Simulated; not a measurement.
Reactions of `C=C(Cl)[TeH]`.

Gas-phase electronic energies from the program, PBE0-D4/def2-TZVP geometries. CBS: MP2 limit from def2 TZ/QZ plus the TZ coupled-cluster correction, frozen cores. This one scheme is used for every species, atoms too. Functionals use def2-TZVPP. No spin–orbit coupling; open shells (•) take unrestricted orbitals. Spin–orbit coupling would lower the free atoms: a little for C, Cl; strongly for Te. Elements past krypton have def2 core potentials. For Te outer-core shells are correlated without core-valence functions, so the limit isn't a true one: a few kJ/mol of doubt a bond, and 10 to 20 or more in all where bonds break to atoms. Each species was taken in one conformer, which may not be the lowest.

```tsv
reaction	B2PLYP (eV)	CCSD/CBS(def2) (eV)	ωB97M-V (eV)	ωB97X-V (eV)	CCSD(T)/CBS(def2) (eV)
`C=C(Cl)[TeH]` + H₂ → H₂Te + `C=CCl`	-0.67	-0.65	-0.66	-0.67	-0.56
`C=C(Cl)[TeH]` + `CCF` → `CC(F)[TeH]` + `C=CCl`	0.07	0.07	0.05	0.06	0.07
`C=C(Cl)[TeH]` + `BNC` → `BNC[TeH]` + `C=CCl`	-0.06	-0.06	-0.05	-0.05	-0.05
`C=C(Cl)[TeH]` → 2 C• + Cl• + 3 H• + Te•	24.09	23.96	24.40	24.43	24.55
`C=C(Cl)[TeH]` + `[SiH3]S` → `C=C(Cl)S[SiH3]` + H₂Te	0.08	0.11	0.03	0.03	0.10
`C=C(Cl)[TeH]` + ethylene → `C=CC(=C)[TeH]` + HCl	-0.56	-0.59	-0.54	-0.53	-0.60
`C=C(Cl)[TeH]` + `BC=O` → `O=CB[TeH]` + `C=CCl`	-1.26	-1.29	-1.23	-1.24	-1.26
`C=C(Cl)[TeH]` + `C[SiH]1[O][AlH]1` → `C[SiH]1[O][Al]1[TeH]` + `C=CCl`	-1.69	-1.70	-1.66	-1.64	-1.67
`C=C(Cl)[TeH]` + NH₃ → `C=C(N)[TeH]` + HCl	-0.20	-0.17	-0.21	-0.22	-0.16
`C=C(Cl)[TeH]` + ethanol → `C=C(Cl)OCC` + H₂Te	0.04	0.13	-0.01	-0.03	0.14
```

Largest T1 diagnostic: 0.021, for `BC=O`.

Wall-clock times of runs on species here (2 to 13 atoms): PBE0-D4/def2-TZVPP single point (21 runs), 0.05 to 7 s each on 2 to 4 threads, plus one NVIDIA H100 GPU for one of the runs; PBE0-D4/def2-TZVP vibrational analysis (15 runs), 0.15 s to 3 min each on 2 to 4 threads. They ran on various AMD EPYC, Arm Neoverse and Intel Xeon processors (where recorded). Some hosts and some GPUs were shared, and the program was a development build.
